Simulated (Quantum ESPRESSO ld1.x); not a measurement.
F3.5+, configuration [He] 2s2 2p(up 1.5, down 0) (fractional occupations, a model configuration). Method: scalar-relativistic Kohn-Sham, LDA (Slater exchange, Perdew-Wang correlation), spin-polarised, spherical densities, point nucleus; computed with ld1.x of Quantum ESPRESSO 7.5.

Normalised radial functions P(r) = r R(r), r in bohr:

| r | 2s up | 2p down |
|---|---|---|
| 0.006138 | 0.0841 | 0.0010 |
| 0.006811 | 0.0928 | 0.0013 |
| 0.007497 | 0.1015 | 0.0016 |
| 0.008319 | 0.1117 | 0.0019 |
| 0.009157 | 0.1220 | 0.0023 |
| 0.01016 | 0.1341 | 0.0028 |
| 0.01118 | 0.1462 | 0.0034 |
| 0.01241 | 0.1604 | 0.0041 |
| 0.01366 | 0.1745 | 0.0050 |
| 0.01516 | 0.1909 | 0.0061 |
| 0.01669 | 0.2072 | 0.0073 |
| 0.01851 | 0.2260 | 0.0089 |
| 0.02038 | 0.2444 | 0.0107 |
| 0.02243 | 0.2639 | 0.0128 |
| 0.02489 | 0.2860 | 0.0156 |
| 0.0274 | 0.3074 | 0.0187 |
| 0.0304 | 0.3315 | 0.0227 |
| 0.03347 | 0.3543 | 0.0272 |
| 0.03713 | 0.3795 | 0.0329 |
| 0.04088 | 0.4028 | 0.0392 |
| 0.04536 | 0.4277 | 0.0473 |
| 0.04993 | 0.4500 | 0.0562 |
| 0.0554 | 0.4727 | 0.0675 |
| 0.06098 | 0.4917 | 0.0799 |
| 0.06766 | 0.5093 | 0.0955 |
| 0.07448 | 0.5219 | 0.1124 |
| 0.08198 | 0.5301 | 0.1320 |
| 0.09097 | 0.5328 | 0.1565 |
| 0.1001 | 0.5284 | 0.1825 |
| 0.1111 | 0.5149 | 0.2147 |
| 0.1223 | 0.4930 | 0.2485 |
| 0.1357 | 0.4579 | 0.2897 |
| 0.1494 | 0.4137 | 0.3323 |
| 0.1658 | 0.3521 | 0.3833 |
| 0.1825 | 0.2819 | 0.4349 |
| 0.2025 | 0.1911 | 0.4954 |
| 0.2229 | 0.0939 | 0.5551 |
| 0.2453 | -0.0153 | 0.6176 |
| 0.2722 | -0.1455 | 0.6876 |
| 0.2996 | -0.2742 | 0.7529 |
| 0.3325 | -0.4195 | 0.8226 |
| 0.366 | -0.5550 | 0.8840 |
| 0.4061 | -0.6979 | 0.9450 |
| 0.447 | -0.8209 | 0.9936 |
| 0.496 | -0.9383 | 1.0352 |
| 0.546 | -1.0264 | 1.0609 |
| 0.6058 | -1.0945 | 1.0723 |
| 0.6668 | -1.1282 | 1.0659 |
| 0.7399 | -1.1305 | 1.0392 |
| 0.8145 | -1.1006 | 0.9963 |
| 0.8965 | -1.0417 | 0.9365 |
| 0.9948 | -0.9495 | 0.8547 |
| 1.095 | -0.8440 | 0.7666 |
| 1.215 | -0.7158 | 0.6618 |
| 1.337 | -0.5925 | 0.5609 |
| 1.484 | -0.4623 | 0.4527 |
| 1.634 | -0.3522 | 0.3582 |
| 1.813 | -0.2491 | 0.2663 |
| 1.995 | -0.1719 | 0.1939 |
| 2.214 | -0.1083 | 0.1304 |
| 2.437 | -0.0664 | 0.0858 |
| 2.704 | -0.0364 | 0.0511 |
| 2.977 | -0.0194 | 0.0297 |

2s up: eigenvalue -105.02 eV, 1 radial node at r = 0.242 bohr, <r> = 0.855 bohr, 90 % of the charge inside 1.33 bohr. 2p down (empty): eigenvalue -82.892 eV, 0 radial nodes, <r> = 0.810 bohr, 90 % of the charge inside 1.34 bohr.

Timing: the calculation behind this took 1 s on one thread (processor not recorded).
